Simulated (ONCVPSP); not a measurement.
# Pseudopotential generation for germanium (Ge): ONCV, PBEsol, scalar-relativistic.

The input file (ONCVPSP 4.0.1):

```
# ATOM AND REFERENCE CONFIGURATION
# atsym  z   nc   nv     iexc    psfile
  Ge 32.00    5    3  -116133      upf
#
#   n    l    f
    1    0    2.00
    2    0    2.00
    2    1    6.00
    3    0    2.00
    3    1    6.00
    3    2   10.00
    4    0    2.00
    4    1    1.50
#
# PSEUDOPOTENTIAL AND OPTIMIZATION
# lmax
    2
#
#   l,   rc,      ep,       ncon, nbas, qcut
    0    1.30    0.00    5    8    4.70
    1    1.65    0.00    4    7    5.30
    2    1.25    0.00    4    8   10.40
#
# LOCAL POTENTIAL
# lloc, lpopt,  rc(5),   dvloc0
    4    2    0.80    0.00
#
# VANDERBILT-KLEINMAN-BYLANDER PROJECTORs
# l, nproj, debl
    0    2    3.00
    1    1    0.40
    2    2    2.30
#
# MODEL CORE CHARGE
# icmod, fcfact, rcfact
    1    0.40    0.00
#
# LOG DERIVATIVE ANALYSIS
# epsh1, epsh2, depsh
   -3.00    5.00    0.02
#
# OUTPUT GRID
# rlmax, drl
    6.00    0.01
#
# TEST CONFIGURATIONS
# ncnf
    4
# nvcnf
#   n    l    f
    3
    3    2   10.00
    4    0    2.00
    4    1    2.00
#
    3
    3    2   10.00
    4    0    2.00
    4    1    1.00
#
    3
    3    2   10.00
    4    0    2.00
    4    1    0.00
#
    3
    3    2    9.00
    4    0    2.00
    4    1    3.00
#
```

Command:

```bash
oncvpsp.x < Ge.dat > Ge.out
```

Resulting log (shortened: citation, most of the input echo, consistency checks and plot data are left out):

```
ONCVPSP  (Optimized Norm-Conservinng Vanderbilt PSeudopotential)
scalar-relativistic version 4.0.1

#   n    l    f        energy (Ha)
    1    0    2.00    -4.0263643E+02
    2    0    2.00    -5.0526123E+01
    2    1    6.00    -4.4184858E+01
    3    0    2.00    -6.3342047E+00
    3    1    6.00    -4.3978810E+00
    3    2   10.00    -1.2330270E+00
    4    0    2.00    -5.7417100E-01
    4    1    1.50    -2.7169449E-01

Reference configufation results
  iterations    26
  all-electron total energy (Ha)   -2.09719096D+03

Begin loop to  construct optimized pseudo wave functions
and semi-local pseudopoentials for all angular momenta

   Wellstate for l =  0  n =  6
     eigenvalue =   2.4258
     asymptotic potential =   2.9258
     half-point radius =  3.3023

Calculating optimized projector #   1

 for l=   0

    Fraction of norm inside rc  0.131892
    Optimizing pswf for qcut=   4.70 a_B^-1,  ecut=  11.04 Ha

optimize: ERROR ps0norm > uunorm, code will stop
```

The run stopped because the continuity conditions at rc already need more norm inside rc than the all-electron wave has, so norm conservation cannot be met.

The run took about 0.3 s on one core of a shared server CPU.
